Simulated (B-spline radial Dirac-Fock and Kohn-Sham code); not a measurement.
# Ionisation energies of uranium ions, computed and tabulated

Model: Dirac-Fock (average of configuration) total-energy differences with a finite nucleus, the Breit interaction including its frequency dependence, and self-energy and vacuum-polarisation corrections. Program: a radial atomic solver. Each value is the difference of the configuration-average energies of two neighbouring ions in their tabulated ground configurations. The model has no electron correlation. NIST's values refer to the lowest levels; many for high charge states are themselves semi-empirical or theoretical. Where a p, d or f shell is open in either ion the computed value averages over both j values and all terms, while the table refers to the lowest levels; that difference holds spin-orbit splitting (largest in heavy or highly charged ions), term energies where several electrons share open shells, and correlation, and it can reach 10 % or more.

```csv
ion,configuration,computed (eV),NIST (eV),kind,NIST − computed (eV)
U¹⁹⁺,[Xe] 4f14 5d5,462.4,458 ± 4,theoretical,-4.39
U²⁰⁺,[Xe] 4f14 5d4,490.8,497 ± 4,theoretical,+6.15
U²¹⁺,[Xe] 4f14 5d3,519.7,525 ± 4,theoretical,+5.28
U²²⁺,[Xe] 4f14 5d2,549.0,557 ± 4,theoretical,+7.98
U²³⁺,[Xe] 4f14 5d1,578.7,585 ± 4,theoretical,+6.27
U²⁴⁺,[Xe] 4f14,739.3,730 ± 40,theoretical,-9.30
U²⁵⁺,[Kr] 4d10 4f14 5s2 5p5,772.0,770 ± 40,theoretical,-2.00
U²⁶⁺,[Kr] 4d10 4f14 5s2 5p4,805.0,800 ± 40,theoretical,-5.04
U²⁷⁺,[Kr] 4d10 4f14 5s2 5p3,838.4,840 ± 40,theoretical,+1.58
```

**Question.** Where in this range is the largest relative jump, and why?

**Answer.** From U²³⁺ (578.7 eV) to U²⁴⁺ (739.3 eV), a factor of 1.28. The configuration goes from [Xe] 4f14 5d1 to [Xe] 4f14, so the next electron comes out of a deeper subshell.
